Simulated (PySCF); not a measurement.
Aza analogues, biphenyl 2N. Gas-phase values, no solvent. One relaxed conformer stands for each flexible species; it need not be the lowest. Strings in code marks are SMILES.

These are TPSSh-D3(BJ)/def2-TZVP // B3LYP-D3(BJ)/def2-SVP (PySCF) values and carry that method's errors. All candidates: neutral, multiplicity 1. Excitations are Tamm–Dancoff values on a coarser integration grid. The basis has no diffuse functions, so Rydberg states are missing or too high.

```json
{
  "T1 excitation (TDA)": "3.52 eV",
  "S1 excitation (TDA)": "4.07 eV",
  "HOMO": "-6.40 eV"
}
```

**Question.** Say which member has these values.
A. `c1cc(-c2ccncc2)ccn1` (C–C–C–C torsion 34°)
B. `c1ccc(-c2cncnc2)cc1` (C–C–C–C torsion 37°)
C. `c1ccc(-c2ncccn2)cc1` (C–C–C–N torsion 180°)
D. `c1ccc(-c2ccccc2)cc1` (C–C–C–C torsion 37°)

**Answer.** B, `c1ccc(-c2cncnc2)cc1` (C–C–C–C torsion 37°). The others give `c1cc(-c2ccncc2)ccn1` (C–C–C–C torsion 34°): 3.64 eV, 4.12 eV, -6.77 eV; `c1ccc(-c2ccccc2)cc1` (C–C–C–C torsion 37°): 3.49 eV, 4.81 eV, -6.00 eV; `c1ccc(-c2ncccn2)cc1` (C–C–C–N torsion 180°): 3.30 eV, 3.88 eV, -6.32 eV
